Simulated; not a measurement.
Fractional charge and spin in the 6s shell of protactinium: the spin-up occupation runs from 0 to 1 and the spin-down occupation from 0 to 1; the fullest corner is Pa3+, [Xe] 4f14 5d10 5f(up 1, down 1) 6p6 6s(up 1, down 1). Method: scalar-relativistic Kohn-Sham, LDA (Slater exchange, Perdew-Wang correlation), spin-polarised, spherical densities, finite nucleus; Fermi nuclear charge, rms radius of each element as measured or else 0.836 A^(1/3) + 0.57 fm; computed with a radial shooting solver on a logarithmic mesh with Libxc functionals. Energy (eV) minus the two flat planes that join the four corners (they meet along the diagonal where the two added fractions sum to one electron); zero is where a piecewise linear energy would lie.

down \ up,0,0.25,0.5,0.75,1
0,0.000,-1.274,-1.694,-1.267,0.000
0.25,-1.274,-1.647,-1.174,0.137,-1.217
0.5,-1.694,-1.174,0.183,-1.127,-1.617
0.75,-1.267,0.137,-1.127,-1.573,-1.208
1,0.000,-1.217,-1.617,-1.208,0.000

Corners above the fullest one (they belong to Pa4+ and the next ion): (up 1, down 0) 74.500 eV, (up 0, down 1) 74.500 eV, (up 0, down 0) 162.99 eV. With half an added electron in each spin the energy lies 0.183 eV from the planes, and with half an added electron in spin up alone -1.694 eV. The planes are only a guide here: the flat-plane condition holds for ground states with one frontier orbital, while this shell lies below other occupied shells, so the corners above the fullest one are inner-hole states and not the ground states of those ions.

Cost: 15 timed runs behind this took 0.66 to 0.77 s of wall time each (median 0.69 s), on one thread (processor not recorded).
